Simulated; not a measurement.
Reactions of C₂H₆OZn, SMILES `[CH3][Zn][CH2]O`.

Program: an electronic-structure code. Geometries: PBE0-D4/def2-TZVP. ΔE: electronic, gas phase. CCSD(T)/CBS is the MP2 limit (def2-TZVPP, def2-QZVPP) plus CCSD(T) − MP2 in def2-TZVPP, frozen cores. This one scheme is used for every species. Functionals use def2-TZVPP. B3LYP here is the variant with VWN-RPA as its local correlation; programs differ in this. Elements past krypton have def2 core potentials. For Sb outer-core shells are correlated without core-valence functions, which leaves a few kJ/mol of doubt a bond. Scalar relativity is left out up to krypton. One conformer a species, not always the lowest.

```
                                                                  reaction  CCSD/CBS(def2) (kcal/mol)  B3LYP-D4 (kcal/mol)  B2PLYP (kcal/mol)
                        `[CH3][Zn][CH2]O` + HCl → `[CH3][Zn][CH2]Cl` + H₂O                      -14.2                -12.1              -12.5
`[CH3][Zn][CH2]O` + `[SiH3]N[SiH3]` → `[CH3][Zn][N]([SiH3])[SiH3]` + CH₃OH                      -23.3                -21.5              -21.9
              `[CH3][Zn][CH2]O` + `S[SiH2]S` → `OCS[SiH2]S` + `[CH3][ZnH]`                       -1.5                 -3.7               -1.8
                             `[CH3][Zn][CH2]O` + H₂ → `[CH3][ZnH]` + CH₃OH                      -15.4                -14.7              -15.2
   `[CH3][Zn][CH2]O` + `[CH3][SbH][SH]` → `C[S][SbH][CH3]` + `O[CH2][ZnH]`                       10.6                  9.2               10.6
                         `[CH3][Zn][CH2]O` + H₂S → `[CH3][Zn][CH2]S` + H₂O                      -17.2                -14.5              -15.0
   `[CH3][Zn][CH2]O` + `C[NH][AlH][F]` → `C[N](C)[AlH][F]` + `O[CH2][ZnH]`                       14.3                 12.4               14.1
                    `[CH3][Zn][CH2]O` + `N=CO` → `[CH3][Zn][O]C=N` + CH₃OH                      -22.9                -21.8              -22.4
            `[CH3][Zn][CH2]O` + `C[SiH2]Cl` → `OCC[SiH2]Cl` + `[CH3][ZnH]`                       -0.7                 -0.5                0.2
                          `[CH3][Zn][CH2]O` + H–F → `[CH3][Zn][F]` + CH₃OH                      -32.7                -32.2              -32.9
```

**Question.** Give the CCSD(T)/CBS values in the same order. (Best estimate.)

**Answer.** The calculation gave: -14.4, -23.4, -2.2, -13.9, 10.5, -17.6, 14.4, -22.5, -0.4, -31.5 kcal/mol.

Largest T1 diagnostic: 0.016, for `[CH3][Zn][O]C=N`.

Wall times of runs on species here (2 to 14 atoms): PBE0-D4/def2-TZVPP single point (24 runs), 0.05 to 5.5 s each on 2 to 4 threads, plus one NVIDIA H100 GPU for one of the runs; CCSD(T)/def2-QZVPP single point (8 runs), 0.15 s to 9.2 min each on 2 threads, plus one NVIDIA H100 GPU for one of the runs; MP2/def2-QZVPP single point (8 runs), 18 to 29 s each on 2 to 4 threads; PBE0-D4/def2-TZVP vibrational analysis (19 runs), 0.15 s to 3.6 min each on 2 to 4 threads, plus one NVIDIA H100 GPU for one of the runs. They ran on various AMD EPYC, Arm Neoverse and Intel Xeon processors (where recorded). Some hosts and some GPUs were shared, so the times are rough. The program was a development build.
